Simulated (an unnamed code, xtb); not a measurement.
**Ranking isomers of C4H5NO3S**

8 gas-phase structures of C4H5NO3S, from a drawn sample of its isomers (lower ones may exist). Each was relaxed with GFN2-xTB; where two conformers were screened, the lower at r2SCAN-D4/def2-SVP is listed:

A. `CS(=O)(=O)c1cnco1`, a singlet
B. `O=[SH]c1coc(CO)n1`, a singlet
C. `N#C[C@@H]1CCOS1(=O)=O`, a singlet
D. `O=S(=O)(O)c1cc[nH]c1`, a singlet
E. `O=S(=O)(O)C1=CN=CC1`, a singlet
F. `O=S(=O)(O)c1ccc[nH]1`, a singlet
G. `C[C@@]1(C#N)CO[S@](=O)O1`, a singlet
H. `N#C[C@@H]1COS(=O)(=O)C1`, a singlet

**Question.** Estimate their order in r2SCAN-D4/def2-SVP energy at these geometries, lowest first.

**Answer.** Calculated order at r2SCAN-D4/def2-SVP: D (0.0), F (0.6), G (13.8), A (17.0), B (18.4), H (20.8), C (22.3), E (22.4) kcal/mol. Less than 1 kcal/mol parts D and F; C and E, so the order within those pairs means little.

Energies above the lowest of each column, in kcal/mol; the last columns are at PBE0-D3(BJ)/def2-SVP geometries and were run for some of them only (a dash: not run or not comparable):

| structure | GFN2-xTB | HF/STO-3G | r2SCAN-D4/def2-SVP | PBE0-D3(BJ)/def2-SVP | CCSD(T)/def2-SVP + ΔMP2/def2-TZVPP |
| --- | --- | --- | --- | --- | --- |
| D | 0.6 | 158.1 | 0.0 | 0.0 | 0.0 |
| F | 0.0 | 161.8 | 0.6 | 0.7 | 0.9 |
| G | 2.9 | 0.0 | 13.8 | 13.6 | 14.5 |
| A | 22.9 | 139.9 | 17.0 | 18.2 | – |
| B | 24.2 | 11.2 | 18.4 | 16.7 | – |
| H | 16.8 | 128.7 | 20.8 | – | – |
| C | 14.5 | 132.0 | 22.3 | – | – |
| E | 21.0 | 174.1 | 22.4 | – | – |

CCSD(T)/def2-SVP + ΔMP2/def2-TZVPP puts D lowest of those it was run on, with F within 1 kcal/mol; HF/STO-3G picks G. Flexible structures stand in one conformer each, not always the lowest. Frequencies (GFN2-xTB) were run for D, F, G alone. The ΔMP2 step shifts differences by up to 18.4 kcal/mol, which makes them less sure. ΔMP2 is the change of the MP2 energy from the smaller to the larger basis.

Over these structures GFN2-xTB departs from r2SCAN-D4/def2-SVP by 4.5 kcal/mol on average once a common shift is removed. The r2SCAN-D4/def2-SVP energy: about 2 s on a shared host (unnamed code).

Hardware for the timed runs behind this: 4 threads of Intel Xeon Platinum 8259CL (Skylake/Cascade Lake). The machines were shared with other jobs. The unnamed code was a development build.
